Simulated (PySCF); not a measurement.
# Mass spectrum arithmetic for trans-Zr(THF)2F4

Species: trans-Zr(THF)2F4 (`[F][Zr]([F])([F])([F])(<-[O]1CCCC1)<-[O]1CCCC1`).

Calculated from tabulated atomic weights, isotope masses and abundances; no fragmentation.

**Question.** What are the average molar mass and the monoisotopic mass?

**Answer.** For C8H16F4O2Zr, with standard atomic weights, 1 × 91.224 + 2 × 15.999 + 8 × 12.011 + 16 × 1.008 + 4 × 18.998 = 311.430 g/mol. From the most abundant isotopes (90Zr, 16O, 12C, 1H, 19F), 1 × 89.904704 + 2 × 15.994915 + 8 × 12.000000 + 16 × 1.007825 + 4 × 18.998403 = 310.0133 u.

**Question.** Work out the cluster of the molecular ion M+•, one line a nominal mass.

**Answer.** 
| nominal mass | m/z (centroid) | relative intensity |
| --- | --- | --- |
| 310 | 310.0128 | 100.0 |
| 311 | 311.0145 | 30.7 |
| 312 | 312.0135 | 36.0 |
| 313 | 313.0168 | 3.2 |
| 314 | 314.0144 | 34.0 |
| 315 | 315.0178 | 3.0 |
| 316 | 316.0165 | 5.7 |
| 317 | 317.0199 | 0.5 |

Cut off at 0.1 %. One electron mass, 0.00055 u, is taken off. Abundances used (%; other tables differ somewhat): 90Zr 51.45, 91Zr 11.22, 92Zr 17.15, 94Zr 17.38, 96Zr 2.8; 16O 99.757, 17O 0.038, 18O 0.205; 12C 98.93, 13C 1.07; 1H 99.9885, 2H 0.0115.

**Question.** What is the composition by mass?

**Answer.** Zr 29.29 %, O 10.27 %, C 30.85 %, H 5.18 %, F 24.40 %.

**Question.** What share of all molecules is the monoisotopic species?

**Answer.** 0.5145 × 0.99757^2 × 0.9893^8 × 0.999885^16 × 1^4 = 46.89 %.

**Question.** Protons, neutrons, electrons, and exact less nominal mass of the monoisotopic species?

**Answer.** 156 protons, 154 neutrons and 156 electrons; 310.0133 − 310 = +0.0133 u.

**Question.** Which m/z would the protonated, sodiated and deprotonated molecule have?

**Answer.** [M+H]+ 311.0206, [M+Na]+ 333.0026, [M−H]− 309.0061, for the monoisotopic species (arithmetic only; whether such ions form is another matter).

Timing: the PBE0-D3(BJ)/def2-SVP geometry optimisation behind this (31 atoms in its input) lasted 21 min of wall time on 2 threads of Intel Xeon 6975P-C, with a peak memory of 3.1 GiB. The host was shared with other jobs, which can slow a run.
